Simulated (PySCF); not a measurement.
## ¹⁹F chemical shifts

Theory: σ from GIAO-PBE0/pcSseg-1, GFN2-xTB geometry, in PySCF 2.14 (no solvent, one computed conformer, equivalent nuclei averaged, no relativistic terms).

Shieldings were converted by a linear fit to measured shifts: ¹⁹F: δ = 146.13 − 0.903σ +14.6 on sp3 carbon (rms 6.0 ppm, 223 shifts, 7.0 ppm with the 5 outliers that the fit left out vs CFCl3, solution or neat liquid). A few per cent of atoms miss by over 2 rms, more outside the fitted compound classes.

Task: Give the ¹⁹F shifts of `FCc1ccc(C(F)F)cc1`.

Result: 
```json
{"compound": "[F:1][CH2:2][c:3]1[cH:4][cH:5][c:6]([CH:7]([F:8])[F:9])[cH:10][cH:11]1", "environment": "F8/9: fluorine of a CF2 group (×2)", "δ (ppm)": "-122.8"}
{"compound": "[F:1][CH2:2][c:3]1[cH:4][cH:5][c:6]([CH:7]([F:8])[F:9])[cH:10][cH:11]1", "environment": "F1: fluorine on an sp3 carbon", "δ (ppm)": "-232.9"}
```

Task: Match the shifts -65.6, -142.8, -210.3, -221.7 ppm to `C[C@H](CF)C(=O)Cl`, `FC(F)(F)CC=C1C=CC=C1`, `CC(C)(F)C(=O)Cl`, `C[C@@H](CF)[C@H](O[SiH3])C(=O)O`.

Result: -65.6: FC(F)(F)CC=C1C=CC=C1 (fluorine of a CF3 group); -142.8: CC(C)(F)C(=O)Cl (fluorine on an sp3 carbon); -210.3: C[C@H](CF)C(=O)Cl (fluorine on an sp3 carbon); -221.7: C[C@@H](CF)[C@H](O[SiH3])C(=O)O (fluorine on an sp3 carbon).

Time and hardware: 5 timed runs behind this (PBE0/pcSseg-1 NMR shielding; inputs of 13 to 21 atoms) took 14 s to 2 min of wall time each (median 93 s), on one thread of Arm Neoverse N1 or Intel Xeon 6975P-C (where recorded). Some hosts were shared with other jobs, which can slow a run.
